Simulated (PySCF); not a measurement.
Spectroscopy problems

Level of theory: geometry from GFN2-xTB, couplings computed with B3LYP/pcJ-1 (spin–dipole term left out of most H,H and C,H couplings), GIAO PBE0/pcSseg-1 shieldings, in PySCF 2.14.0 with density-fitted response routines (gas phase, equivalent nuclei averaged, no relativistic terms, one computed conformer).

Chemical shifts δ = σref − σ; TMS for 1H (σ = 31.72 ppm) and 13C (σ = 186.93 ppm), all at this level. Multiplet labels drop J under 1 Hz and among equivalent protons, and merge close values. Unscaled 3J(H,H) run several per cent high. Splittings of carbon signals by F and P are missing where no couplings were computed. Where no couplings were computed, multiplicities follow the n + 1 count of equivalent neighbours, and m marks all less simple cases (inequivalent or close neighbours, rings, F or P nearby). One-bond C–F couplings are unscaled and too large by tens of Hz. Shifts are as computed. Against solution values, carbons near 30 ppm lie about +3 ppm off and those near 130 ppm about +5 ppm. Of 1211 compounds with measured shifts, 218 miss one by over three times the rms of a fit or turn the order of signals round; such compounds aren't used in these exercises.

Question: C6H7OP. 1H NMR (500 MHz, computed): δ 7.73 (m, 1H), 6.90 (m, 1H), 6.69 (m, 1H), 5.53 (m, 1H), 2.52 (m, 3H). 13C{1H} NMR (computed): δ 206.5, 149.6, 148.6, 138.3, 120.3, 14.5. Give a structure.

Answer: SMILES C=Cc1occ(C)p1. 6 carbon signals for 6 carbons: no two carbons are equivalent. Carbon types of the structure: 2 × C, 2 × CH, 1 × CH2, 1 × CH3, which accounts for all hydrogens. δC 149.6: aromatic CH next to the ring oxygen. δC 148.6: substituted aromatic carbon. δC 138.3: alkene CH; an sp2 carbon of a C=C bond. δC 120.3: terminal =CH2 carbon; an sp2 carbon of a C=C bond.

This is the structure that produced the data.

Question: C6H7OP. 1H NMR (500 MHz, computed): δ 9.39 (m, 1H), 7.61 (m, 1H), 7.55 (m, 1H), 6.88 (m, 1H), 2.55 (m, 3H). 13C{1H} NMR (computed): δ 201.1 (CH), 151.5 (CH), 148.3 (CH), 134.5 (C), 117.8 (CH), 25.8 (CH3). What is it?

Answer: `InChI=1S/C6H7OP/c1-2-8-6-3-4-7-5-6/h2-5H,1H3`. 6 carbon signals for 6 carbons: no two carbons are equivalent. Carbon types of the structure: 1 × C, 4 × CH, 1 × CH3, which accounts for all hydrogens. δC 201.1: carbon double-bonded to a heavier main-group atom. δC 151.5, 148.3: aromatic CH next to the ring oxygen. δC 134.5: substituted aromatic carbon. δH 9.39: hydrogen on a carbon double-bonded to a heavier main-group atom.

The data come from this structure; uniqueness wasn't tested.

Question: C5H5FO2. 1H NMR (400 MHz, computed): δ 8.12 (s, 1H), 6.32 (dq, J = 4.7, 1.6 Hz, 1H), 5.74 (m, 1H), 2.67 (m, 1H), 2.64 (m, 1H). 13C{1H} NMR (computed): δ 162.7 (CH), 152.7 (C, d, J = 18.6 Hz), 129.1 (CH, d, J = 13.3 Hz), 93.0 (CH, d, J = 271.8 Hz), 35.7 (CH2, d, J = 20.6 Hz). What is it?

Answer: `O=COC1=CC[C@H]1F`. The formula gives 3 degrees of unsaturation (1 ring in the answer). 5 carbon signals for 5 carbons: no two carbons are equivalent. Carbon types of the structure: 1 × C, 3 × CH, 1 × CH2, which accounts for all hydrogens. δC 162.7: ester carbonyl carbon; it is a carbonyl in resonance with an O or N lone pair, the region of acids, esters and amides. δC 152.7: alkene carbon bearing oxygen; an sp2 carbon further deshielded by the attached heteroatom. δC 129.1: β carbon of an enol-ether or enamine type C=C. δC 93.0: allylic sp3 CH bonded to F; pulled downfield by the heteroatom.

This is the structure that produced the data.

Question: C9H9OP. 1H NMR (500 MHz, computed): δ 9.51 (m, 1H), 9.18 (m, 1H), 7.67 (m, 1H), 7.10 (m, 1H), 6.35 (m, 1H), 5.91 (m, 1H), 2.93 (s, 3H). 13C{1H} NMR (computed): δ 200.0, 170.8, 157.8, 149.6, 146.4, 142.3, 136.2, 127.2, 31.0. What is it?

Answer: `C1=CC(C=C)=CP=C1C(C)=O`. 9 carbon signals for 9 carbons: no two carbons are equivalent. Carbon types of the structure: 3 × C, 4 × CH, 1 × CH2, 1 × CH3, which accounts for all hydrogens. δC 200.0: ketone carbonyl carbon; the double bond to the heteroatom, with no lone-pair donor beside it, deshields it most. δC 146.4: alkene CH; an sp2 carbon of a C=C bond. δC 127.2: terminal =CH2 carbon; the olefinic region. δH 9.51, 9.18, 7.67: hydrogen on an aromatic CH.

This is the structure that produced the data.

Wall time of the runs: PBE0/pcSseg-1 NMR shielding (4 runs, 13 to 20 atoms), 33 s to 2 min each; B3LYP/pcJ-1 indirect spin-spin coupling (13 atoms), 91 s. They ran on one thread of Arm Neoverse N1 or Intel Xeon Platinum 8259CL (where recorded). Each time covers all that its run computed. Some hosts were shared with other jobs.
